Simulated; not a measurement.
Task: Ts, configuration [Rn] 5f14 6d10 7s2 7p4.75 7d0.25 (fractional occupations, a model configuration). All-electron calculation, scalar-relativistic Kohn-Sham, exchange-only r2SCAN, spin-polarised, spherical densities, finite nucleus; open shells are filled with parallel spins first (spin-orbit coupling, left out, can overturn this in heavy ions); meta-GGA in the generalised Kohn-Sham scheme; Fermi nuclear charge, rms radius 6.13 fm (estimated from 0.836 A^(1/3) + 0.57 fm). Program: a radial shooting solver on a logarithmic mesh with Libxc functionals. Some entries of the table are withheld. Estimate them.

orbital  occ.  eigenvalue (eV)  <r^2> (bohr^2)  <1/r> (bohr^-1)
1s up       1        -217491.2       0.0001192            211.8
1s down     1        -217491.2       0.0001192            211.8
2s up       1        -45371.01        0.001722            49.94
2s down     1        -45371.01        0.001722            49.94
2p up       3        -32886.49        0.001900            33.38
2p down     3        -32886.48        0.001900            33.38
3s up       1        -12328.00         0.01133            17.52
3s down     1        -12328.00         0.01133            17.52
3p up       3        -9013.024         0.01422            13.10
3p down     3        -9013.017         0.01422            13.10
3d up       5        -7185.507         0.01229            11.66
3d down     5        -7185.500         0.01229            11.66
4s up       1        -3625.014         0.05055            7.605
4s down     1        -3625.000         0.05055            7.605
4p up       3        -2553.289         0.06613            5.997
4p down     3        -2553.277         0.06613            5.997
4d up       5        -1856.678         0.07165            5.328
4d down     5        -1856.665         0.07165            5.328
4f up       7        -1235.680         0.06411            4.944
4f down     7        -1235.667         0.06411            4.944
5s up       1        -994.6991          0.1931            3.598
5s down     1        -994.6612          0.1931            3.598
5p up       3        -636.6863          0.2646            2.883
5p down     3        -636.6576          0.2646            2.883
5d up       5        -377.5169          0.3346            2.476
5d down     5        -377.4839          0.3346            2.476
6s up       1        -209.4200          0.7582            1.690
6s down     1        -209.3319          0.7585            1.690
5f up       7        -142.7942          0.4511            2.067
5f down     7        -142.7484          0.4511            2.067
6p up       3        -106.1370           1.181            1.292
6p down     3        -106.1016           1.180            1.291
6d up       5         -32.8239           2.086           0.9597
6d down     5         -32.6598           2.057           0.9643
7s up       1         -26.4095             (1)           0.6885
7s down     1         -25.5902             (2)           0.6991
7p up       3          -7.5190             (3)           0.4490
7p down  1.75          -6.2403             (4)           0.4445
7d up    0.25              (5)           884.7          0.04010

Result: 
(1) 7s up <r^2> (bohr^2): 4.034
(2) 7s down <r^2> (bohr^2): 3.934
(3) 7p up <r^2> (bohr^2): 8.951
(4) 7p down <r^2> (bohr^2): 9.343
(5) 7d up eigenvalue (eV): -0.1400

Time and hardware: the calculation behind this took 2.9 s (wall time) on one thread (processor not recorded).
